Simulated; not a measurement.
All-electron atom: Cl2+ in [He] 2s2 2p4 3s2 3p3 4p2 (not the ground configuration). Method: non-relativistic Kohn-Sham, exchange-only r2SCAN, spin-polarised, spherical densities, point nucleus; open shells are filled with parallel spins first; meta-GGA in the generalised Kohn-Sham scheme; computed with a radial shooting solver on a logarithmic mesh with Libxc functionals.

Unscreened Slater integrals over Kohn-Sham orbitals (eV). They are taken over the spin-up orbitals.

\begin{tabular}{lr}
integral & value \\ \hline
F0(4p,4p) & 7.0494 \\
F2(4p,4p) & 3.8520 \\
F0(4p,3p) & 8.9124 \\
F2(4p,3p) & 2.1776 \\
G0(4p,3p) & 0.53460 \\
G2(4p,3p) & 0.64704 \\
F0(4p,3s) & 8.9515 \\
G1(4p,3s) & 0.63505 \\
F0(4p,2p) & 9.7713 \\
F2(4p,2p) & 0.77730 \\
G0(4p,2p) & 0.27585 \\
G2(4p,2p) & 0.30037 \\
F0(3p,3p) & 18.893 \\
F2(3p,3p) & 9.6590 \\
F0(3p,3s) & 19.264 \\
G1(3p,3s) & 12.930 \\
F0(3p,2p) & 25.366 \\
F2(3p,2p) & 5.1750 \\
G0(3p,2p) & 2.0538 \\
G2(3p,2p) & 2.1363 \\
F0(3s,3s) & 19.672 \\
F0(3s,2p) & 25.921 \\
G1(3s,2p) & 2.1928 \\
F0(2p,2p) & 65.507 \\
F2(2p,2p) & 30.821 \\
\end{tabular}

Derived for the open shells (J is the average intra-shell exchange parameter used in DFT+U). 2p: J = F2/5 = 6.164 eV; in LS coupling 1D lies 6 F2/25 = 7.397 eV above 3P. 3p: J = F2/5 = 1.932 eV. 4p: J = F2/5 = 0.7704 eV; in LS coupling 1D lies 6 F2/25 = 0.9245 eV above 3P.

Timing: the run behind this took 0.08 s of wall time on one thread (processor not recorded).
